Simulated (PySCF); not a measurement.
## Shieldings and the share of exact exchange

Molecule: `[NH3+][GaH2-][O][SiH3]`, GaH8NOSi.

Molfile (atoms numbered from 1):
```
GaH8NOSi
     RDKit          3D

 12 11  0  0  0  0  0  0  0  0999 V2000
   -2.0126   -0.7425   -0.1011 N   0  0  0  0  0  0  0  0  0  0  0  0
   -0.7944    0.9757    0.1340 Ga  0  0  0  0  0  4  0  0  0  0  0  0
    0.6903   -0.0943    0.0361 O   0  0  0  0  0  0  0  0  0  0  0  0
    2.3244   -0.0550   -0.0020 Si  0  0  0  0  0  4  0  0  0  0  0  0
   -3.0205   -0.6012   -0.1607 H   0  0  0  0  0  0  0  0  0  0  0  0
   -1.8204   -1.3734    0.6776 H   0  0  0  0  0  0  0  0  0  0  0  0
   -1.7009   -1.2158   -0.9499 H   0  0  0  0  0  0  0  0  0  0  0  0
   -1.1602    1.4564    1.5886 H   0  0  0  0  0  0  0  0  0  0  0  0
   -1.0950    1.7907   -1.1804 H   0  0  0  0  0  0  0  0  0  0  0  0
    2.8567   -1.4252   -0.2968 H   0  0  0  0  0  0  0  0  0  0  0  0
    2.8544    0.8706   -1.0596 H   0  0  0  0  0  0  0  0  0  0  0  0
    2.9191    0.3860    1.3043 H   0  0  0  0  0  0  0  0  0  0  0  0
  1  2  1  0
  2  3  1  0
  3  4  1  0
  1  5  1  0
  1  6  1  0
  1  7  1  0
  2  8  1  0
  2  9  1  0
  4 10  1  0
  4 11  1  0
  4 12  1  0
M  CHG  2   1   1   2  -1
M  END
```

GIAO shieldings (ppm, equivalent atoms averaged) in PySCF on the PBE0-D3(BJ)/def2-SVP geometry, basis pcSseg-2, gas phase, non-relativistic:

| functional | exact exchange (%) | σ(Ga2) | σ(O3) | σ(Si4) |
| --- | --- | --- | --- | --- |
| BLYP | 0 | 1426.1 | 278.0 | 368.2 |
| BP86 | 0 | 1425.0 | 286.0 | 373.0 |
| PBE | 0 | 1432.1 | 285.7 | 374.0 |
| B3LYP | 20 | 1481.4 | 293.6 | 380.3 |
| PBE0 | 25 | 1503.1 | 303.3 | 389.8 |
| mPW1PW91 | 25 | 1500.9 | 303.2 | 389.1 |
| HF | 100 | 1687.3 | 331.0 | 436.5 |

Q: Fit each shielding as a line in the percentage of exact exchange.

A: σ(Ga2) = 1430.6 + 2.60 x (rms 4.6 ppm); σ(O3) = 285.6 + 0.48 x (rms 4.3 ppm); σ(Si4) = 371.5 + 0.65 x (rms 2.5 ppm). The functionals also differ in their semilocal parts, which the line can't hold; Hartree–Fock has no correlation at all.

Q: What does the line predict for BHandHLYP (50 %), and what does the run give?

A: σ(Ga2): 1560.6 predicted, 1561.5 computed; σ(O3): 309.6 predicted, 310.4 computed; σ(Si4): 404.0 predicted, 399.6 computed ppm.

Timing: 8 timed runs behind this (inputs of 12 atoms) took 34 to 85 s of wall time each (median 62 s), on one thread of Arm Neoverse N1 or Arm Neoverse V2. For example: PBE0/pcSseg-2 NMR shielding, 34 s; mPW1PW91/pcSseg-2 NMR shielding, 34 s; HF/pcSseg-2 NMR shielding, 50 s; B3LYP/pcSseg-2 NMR shielding, 74 s; BP86/pcSseg-2 NMR shielding, 83 s; BLYP/pcSseg-2 NMR shielding, 85 s. The times give a sense of scale, and aren't a controlled comparison. The hosts were shared, so the times are rough.
